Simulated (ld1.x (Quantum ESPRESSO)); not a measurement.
## curium (Cm): TM pseudisation with PBE, scalar-relativistic reference atom.

ld1.x (Quantum ESPRESSO) 7.5 was run on this input:

```
&input
   title='Cm', zed=96., rel=1, dft='PBE', iswitch=3,
   config='[Rn] 5f6.5 6d1.5 7s2 7p0',
   nld=4, rlderiv=3.15, eminld=-6.0, emaxld=5.0, deld=0.02
 /
 &inputp
   pseudotype=2, tm=.true., lloc=-1, rcloc=2.05,
   nlcc=.true., rcore=1.15,
   file_pseudopw='Cm.UPF', file_wfcaegen='ae.wfc', file_wfcncgen='nc.wfc', file_beta='beta', file_chi='chi'
 /
4
6S  1  0   2.00   0.00  1.75  1.75  0.0
6P  2  1   6.00   0.00  2.90  2.90  0.0
6D  3  2   1.50   0.00  2.50  2.50  0.0
5F  4  3   6.50   0.00  1.15  1.15  0.0
 &test
   configts(1)='5f6.5 6s2 6p6 6d1.5 7s2 7p0'
 /
```

Command:

```bash
ld1.x < Cm.in > Cm.out
```

Resulting log (shortened: banner, matrices, multipoles, cross overlaps and the repeated all-electron block are left out):

```
Program LD1 v.7.5
     --------------------------- All-electron run ----------------------------

     Cm
     scalar relativistic calculation

     atomic number is 96.00
     dft =PBE   lsd =0 sic =0 latt =0  beta=0.20 tr2=1.0E-14
     Exchange-correlation= PBE
                           (   1   4   3   4   0   0   0)
     mesh =1295 r(mesh) = 100.54967 a.u. xmin = -7.00 dx = 0.01250
     1 Ry =  13.60569312 eV, c = 137.03599908

     n l     nl                  e(Ry)          e(Ha)          e(eV)
     1 0     1S 1( 2.00)     -9480.4632     -4740.2316   -128988.2729
     2 0     2S 1( 2.00)     -1802.3788      -901.1894    -24522.6132
     2 1     2P 1( 6.00)     -1471.9602      -735.9801    -20027.0382
     3 0     3S 1( 2.00)      -461.6378      -230.8189     -6280.9026
     3 1     3P 1( 6.00)      -370.9347      -185.4673     -5046.8232
     4 0     4S 1( 2.00)      -120.9076       -60.4538     -1645.0320
     4 1     4P 1( 6.00)       -91.3606       -45.6803     -1243.0244
     3 2     3D 1(10.00)      -297.8646      -148.9323     -4052.6545
     5 0     5S 1( 2.00)       -27.7056       -13.8528      -376.9541
     5 1     5P 1( 6.00)       -18.3791        -9.1896      -250.0609
     4 2     4D 1(10.00)       -63.5699       -31.7849      -864.9121
     6 0     6S 1( 2.00)        -4.2405        -2.1203       -57.6955
     5 2     5D 1(10.00)        -9.0759        -4.5379      -123.4836
     4 3     4F 1(14.00)       -34.7657       -17.3829      -473.0120
     6 1     6P 1( 6.00)        -1.9972        -0.9986       -27.1734
     5 3     5F 1( 6.50)        -0.6383        -0.3191        -8.6840
     6 2     6D 1( 1.50)        -0.1799        -0.0899        -2.4475
     7 0     7S 1( 2.00)        -0.3493        -0.1746        -4.7520
     7 1     7P 1( 0.00)        -0.0851        -0.0426        -1.1581

     final scf error:  4.8E-15 reached in  36 iterations

     Etot =  -62451.113018 Ry,  -31225.556509 Ha, -849690.678907 eV

     Ekin =   75031.929720 Ry,   37515.964860 Ha, 1020861.410201 eV
     Encl = -159510.419474 Ry,  -79755.209737 Ha,-2170249.817282 eV
     Eh   =   23047.085122 Ry,   11523.542561 Ha,  313571.567543 eV
     Exc  =   -1019.708386 Ry,    -509.854193 Ha,  -13873.839369 eV

     normalization and overlap integrals

     s(1S/1S) =  1.000000  <r> =   0.0128  <r2> =    0.0002  r(max) =   0.0075
     s(2S/2S) =  1.000000  <r> =   0.0536  <r2> =    0.0034  r(max) =   0.0450
     s(2P/2P) =  1.000000  <r> =   0.0506  <r2> =    0.0031  r(max) =   0.0392
     s(3S/3S) =  1.000000  <r> =   0.1385  <r2> =    0.0220  r(max) =   0.1285
     s(3P/3P) =  1.000000  <r> =   0.1439  <r2> =    0.0240  r(max) =   0.1318
     s(4S/4S) =  1.000000  <r> =   0.2986  <r2> =    0.1006  r(max) =   0.2860
     s(4P/4P) =  1.000000  <r> =   0.3237  <r2> =    0.1189  r(max) =   0.3082
     s(3D/3D) =  1.000000  <r> =   0.1312  <r2> =    0.0201  r(max) =   0.1079
     s(5S/5S) =  1.000000  <r> =   0.6127  <r2> =    0.4194  r(max) =   0.5831
     s(5P/5P) =  1.000000  <r> =   0.6920  <r2> =    0.5371  r(max) =   0.6526
     s(4D/4D) =  1.000000  <r> =   0.3351  <r2> =    0.1291  r(max) =   0.3082
     s(6S/6S) =  1.000000  <r> =   1.3366  <r2> =    1.9953  r(max) =   1.2345
     s(5D/5D) =  1.000000  <r> =   0.8032  <r2> =    0.7320  r(max) =   0.7303
     s(4F/4F) =  1.000000  <r> =   0.3275  <r2> =    0.1250  r(max) =   0.2653
     s(6P/6P) =  1.000000  <r> =   1.6658  <r2> =    3.1259  r(max) =   1.4706
     s(5F/5F) =  1.000000  <r> =   1.2031  <r2> =    1.7729  r(max) =   0.9145
     s(6D/6D) =  1.000000  <r> =   3.0282  <r2> =   11.1349  r(max) =   2.1938
     s(7S/7S) =  1.000000  <r> =   3.7460  <r2> =   15.9097  r(max) =   3.1920
     s(7P/7P) =  1.000000  <r> =   5.8385  <r2> =   39.4469  r(max) =   4.7028

     ------------------------ End of All-electron run ------------------------

     --------------------- Generating NC pseudopotential ---------------------

      Generating local potential from pseudized AE potential:
      Matching radius rcloc =   2.0500

      Local pseudo, rcloc= 2.035 Estimated cut-off energy=     6.11 Ry

      Computing core charge for nlcc:

       r > 1.16 : true rho core
       r < 1.16 : rho core = a sin(br)/r    a=  14.56  b=   2.36

      Integrated core pseudo-charge :  10.77

      Wfc   6S  rcut= 1.752  Using Troullier-Martins method

      Wfc   6P  rcut= 2.888  Using Troullier-Martins method

      Wfc   6D  rcut= 2.486  Using Troullier-Martins method

      Wfc   5F  rcut= 1.145  Using Troullier-Martins method

     ------------------- End of pseudopotential generation -------------------

     Computing logarithmic derivative in   3.13278
     Computing logarithmic derivative in   3.13278
     Computing the partial wave expansion
     R is outside the sphere for l=    0 j= 0.00
     R is outside the sphere for l=    1 j= 0.00
     R is outside the sphere for l=    2 j= 0.00
     R is outside the sphere for l=    3 j= 0.00

     ---------------------- Testing the pseudopotential ----------------------

     Cm
     scalar relativistic calculation

     atomic number is 96.00   valence charge is 18.00
     dft =PBE   lsd =0 sic =0 latt =0  beta=0.20 tr2=1.0E-14
     mesh =1295 r(mesh) = 100.54967 xmin = -7.00 dx = 0.01250

     n l     nl             e AE (Ry)        e PS (Ry)    De AE-PS (Ry)
     4 3     5F   1( 6.50)       -0.63826       -0.63816       -0.00011
     1 0     6S   1( 2.00)       -4.24054       -4.24055        0.00001
     2 1     6P   1( 6.00)       -1.99721       -1.99721       -0.00000
     3 2     6D   1( 1.50)       -0.17989       -0.17989       -0.00000
     2 0     7S   1( 2.00)       -0.34927       -0.34541       -0.00386
     3 1     7P   1( 0.00)       -0.08512       -0.09050        0.00539  !

     eps = 3.6E-15  iter = 12

     Etot =  -62451.113018 Ry,  -31225.556509 Ha, -849690.678907 eV
     Etotps =  -209.716134 Ry,    -104.858067 Ha,   -2853.333365 eV

     Ekin =     120.758773 Ry,      60.379387 Ha,    1643.006811 eV
     Encl =    -420.556694 Ry,    -210.278347 Ha,   -5721.965319 eV
     Ehrt =     172.394958 Ry,      86.197479 Ha,    2345.552888 eV
     Ecxc =     -41.443983 Ry,     -20.721992 Ha,    -563.874121 eV
     (Ecc =     -15.639690 Ry,      -7.819845 Ha,    -212.788821 eV)
     Epseu=     -40.869188 Ry,     -20.434594 Ha,    -556.053624 eV

     ---------------------- End of pseudopotential test ----------------------
```

ld1.x takes every shell without a wave as core, so the model core holds the 7s electrons as well and exchange and correlation see them twice. This cancels in the reference configuration, but the file is broken for other ones, and its errors say nothing about a proper core correction.

Generation and configuration tests took about 4.1 s on one core of a shared server CPU.

Transferability test of the new file with ld1.x, input:

```
&input
   title='Cm', zed=96., rel=1, dft='PBE', iswitch=2,
   config='[Rn] 5f6.5 6d1.5 7s2 7p0'
 /
 &test
   file_pseudo='Cm.UPF', nconf=8,
   configts(1)='5f6.5 6s2 6p6 6d1.5 7s2 7p0',
   configts(2)='5f7 6s2 6p6 6d1 7s2 7p0',
   configts(3)='5f7 6s2 6p6 6d1 7s1 7p0',
   configts(4)='5f7 6s2 6p6 6d1 7s0 7p0',
   configts(5)='5f8 6s2 6p6 6d0 7s1 7p0',
   configts(6)='5f7 6s2 6p6 6d1 7s0 7p2',
   configts(7)='5f6 6s2 6p6 6d2 7s2 7p0',
   configts(8)='5f7 6s2 6p6 6d2 7s0 7p0'
 /
```

```bash
ld1.x < Cm.test.in > Cm.test.out
```

Pseudopotential blocks of its output, shortened (energy terms left out):

```
     ---------------------- Testing the pseudopotential ----------------------

     n l     nl             e AE (Ry)        e PS (Ry)    De AE-PS (Ry)
     4 3     5F   1( 6.50)       -0.63826       -0.63816       -0.00011
     1 0     6S   1( 2.00)       -4.24054       -4.24055        0.00001
     2 1     6P   1( 6.00)       -1.99721       -1.99721       -0.00000
     3 2     6D   1( 1.50)       -0.17989       -0.17989       -0.00000
     2 0     7S   1( 2.00)       -0.34927       -0.34541       -0.00386
     3 1     7P   1( 0.00)       -0.08512       -0.09050        0.00539  !

     eps = 3.9E-15  iter = 12

     Etot =  -62451.113018 Ry,  -31225.556509 Ha, -849690.678915 eV
     Etotps =  -209.716134 Ry,    -104.858067 Ha,   -2853.333365 eV

     ---------------------- End of pseudopotential test ----------------------

          ---------------------- Testing the pseudopotential ----------------------

     n l     nl             e AE (Ry)        e PS (Ry)    De AE-PS (Ry)
     4 3     5F   1( 7.00)       -0.49976       -0.49966       -0.00009
     1 0     6S   1( 2.00)       -4.11977       -4.12059        0.00082
     2 1     6P   1( 6.00)       -1.90726       -1.90492       -0.00235
     3 2     6D   1( 1.00)       -0.14747       -0.14958        0.00211
     2 0     7S   1( 2.00)       -0.33269       -0.32984       -0.00284
     3 1     7P   1( 0.00)       -0.08176       -0.08556        0.00380

     eps = 5.5E-15  iter = 12

     Etot =  -62451.317560 Ry,  -31225.658780 Ha, -849693.461850 eV
     Etotps =  -209.918092 Ry,    -104.959046 Ha,   -2856.081142 eV
     dEtot_ae =      -0.204542 Ry
     dEtot_ps =      -0.201958 Ry,   Delta E=      -0.002584 Ry

     ---------------------- End of pseudopotential test ----------------------

          ---------------------- Testing the pseudopotential ----------------------

     n l     nl             e AE (Ry)        e PS (Ry)    De AE-PS (Ry)
     4 3     5F   1( 7.00)       -0.97118       -0.97818        0.00699  !
     1 0     6S   1( 2.00)       -4.59271       -4.59985        0.00714  !
     2 1     6P   1( 6.00)       -2.37968       -2.38303        0.00335
     3 2     6D   1( 1.00)       -0.57550       -0.58847        0.01298  !
     2 0     7S   1( 1.00)       -0.72665       -0.73856        0.01191  !
     3 1     7P   1( 0.00)       -0.40269       -0.42885        0.02616  !

     eps = 8.8E-15  iter = 10

     Etot =  -62450.792676 Ry,  -31225.396338 Ha, -849686.320442 eV
     Etotps =  -209.388689 Ry,    -104.694345 Ha,   -2848.878252 eV
     dEtot_ae =       0.320342 Ry
     dEtot_ps =       0.327445 Ry,   Delta E=      -0.007103 Ry

     ---------------------- End of pseudopotential test ----------------------

          ---------------------- Testing the pseudopotential ----------------------

     n l     nl             e AE (Ry)        e PS (Ry)    De AE-PS (Ry)
     4 3     5F   1( 7.00)       -1.51824       -1.52903        0.01079  !
     1 0     6S   1( 2.00)       -5.14254       -5.15227        0.00972  !
     2 1     6P   1( 6.00)       -2.92535       -2.93156        0.00621  !
     3 2     6D   1( 1.00)       -1.06752       -1.08922        0.02169  !
     2 0     7S   1( 0.00)       -1.16813       -1.19366        0.02553  !
     3 1     7P   1( 0.00)       -0.77348       -0.82662        0.05314  !

     eps = 5.2E-15  iter =  9

     Etot =  -62449.849549 Ry,  -31224.924775 Ha, -849673.488542 eV
     Etotps =  -208.425686 Ry,    -104.212843 Ha,   -2835.775929 eV
     dEtot_ae =       1.263469 Ry
     dEtot_ps =       1.290448 Ry,   Delta E=      -0.026979 Ry

     ---------------------- End of pseudopotential test ----------------------

          ---------------------- Testing the pseudopotential ----------------------

     n l     nl             e AE (Ry)        e PS (Ry)    De AE-PS (Ry)
     4 3     5F   1( 8.00)       -0.69560       -0.70507        0.00947  !
     1 0     6S   1( 2.00)       -4.34306       -4.35458        0.01152  !
     2 1     6P   1( 6.00)       -2.18732       -2.19061        0.00329
     3 2     6D   1( 0.00)       -0.48807       -0.50896        0.02089  !
     2 0     7S   1( 1.00)       -0.67175       -0.68971        0.01796  !
     3 1     7P   1( 0.00)       -0.37457       -0.40102        0.02645  !

     eps = 6.8E-15  iter = 10

     Etot =  -62451.096176 Ry,  -31225.548088 Ha, -849690.449768 eV
     Etotps =  -209.679693 Ry,    -104.839846 Ha,   -2852.837556 eV
     dEtot_ae =       0.016842 Ry
     dEtot_ps =       0.036441 Ry,   Delta E=      -0.019599 Ry

     ---------------------- End of pseudopotential test ----------------------

          ---------------------- Testing the pseudopotential ----------------------

     n l     nl             e AE (Ry)        e PS (Ry)    De AE-PS (Ry)
     4 3     5F   1( 7.00)       -0.72047       -0.69348       -0.02699  !
     1 0     6S   1( 2.00)       -4.34428       -4.31797       -0.02631  !
     2 1     6P   1( 6.00)       -2.12867       -2.10075       -0.02792  !
     3 2     6D   1( 1.00)       -0.31228       -0.30087       -0.01141  !
     2 0     7S   1( 0.00)       -0.46252       -0.45082       -0.01170  !
     3 1     7P   1( 2.00)       -0.17553       -0.16875       -0.00678  !

     eps = 9.6E-15  iter = 17

     Etot =  -62450.778146 Ry,  -31225.389073 Ha, -849686.122750 eV
     Etotps =  -209.389667 Ry,    -104.694833 Ha,   -2848.891548 eV
     dEtot_ae =       0.334872 Ry
     dEtot_ps =       0.326468 Ry,   Delta E=       0.008404 Ry

     ---------------------- End of pseudopotential test ----------------------

          ---------------------- Testing the pseudopotential ----------------------

     n l     nl             e AE (Ry)        e PS (Ry)    De AE-PS (Ry)
     4 3     5F   1( 6.00)       -0.77859       -0.77845       -0.00014
     1 0     6S   1( 2.00)       -4.35952       -4.35890       -0.00062
     2 1     6P   1( 6.00)       -2.08442       -2.08768        0.00326
     3 2     6D   1( 2.00)       -0.21128       -0.20906       -0.00222
     2 0     7S   1( 2.00)       -0.36343       -0.35901       -0.00441
     3 1     7P   1( 0.00)       -0.08724       -0.09476        0.00752  !

     eps = 3.7E-15  iter = 14

     Etot =  -62450.854585 Ry,  -31225.427292 Ha, -849687.162748 eV
     Etotps =  -209.459328 Ry,    -104.729664 Ha,   -2849.839339 eV
     dEtot_ae =       0.258433 Ry
     dEtot_ps =       0.256806 Ry,   Delta E=       0.001627 Ry

     ---------------------- End of pseudopotential test ----------------------

          ---------------------- Testing the pseudopotential ----------------------

     n l     nl             e AE (Ry)        e PS (Ry)    De AE-PS (Ry)
     4 3     5F   1( 7.00)       -0.88214       -0.89471        0.01257  !
     1 0     6S   1( 2.00)       -4.49981       -4.51037        0.01056  !
     2 1     6P   1( 6.00)       -2.29442       -2.29999        0.00558  !
     3 2     6D   1( 2.00)       -0.51963       -0.53548        0.01585  !
     2 0     7S   1( 0.00)       -0.68539       -0.70243        0.01704  !
     3 1     7P   1( 0.00)       -0.37819       -0.40755        0.02936  !

     eps = 8.7E-15  iter = 11

     Etot =  -62450.634297 Ry,  -31225.317149 Ha, -849684.165587 eV
     Etotps =  -209.229881 Ry,    -104.614940 Ha,   -2846.717549 eV
     dEtot_ae =       0.478721 Ry
     dEtot_ps =       0.486254 Ry,   Delta E=      -0.007533 Ry

     ---------------------- End of pseudopotential test ----------------------
```
